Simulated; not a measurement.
Question: Coulomb parameter of the 5f shell of the californium ion Cf2+ in the model configuration [Rn] 5f9 7p1, as a second difference U = [E(n + 0.5) + E(n - 0.5) - 2 E(n)] / (0.5)^2 with all orbitals relaxed. "Bare": the charge of the atom changes with n. "Screened": the 7p shell takes up the change at fixed total charge, which measures U(5f,5f) + U(7p,7p) - 2 U(5f,7p). Calculated with a radial shooting solver on a logarithmic mesh with Libxc functionals: Dirac Kohn-Sham, LDA (Slater exchange, Perdew-Wang correlation), spin-unpolarised, spherical densities, point nucleus; open shells are shared between the two j in proportion to 2j + 1. Estimate both.

Answer: U(bare) = 14.246 eV, U(screened by 7p) = 5.611 eV.

Cost: 5 timed runs behind this took 0.19 to 0.2 s of wall time each (median 0.19 s), on one thread (processor not recorded).
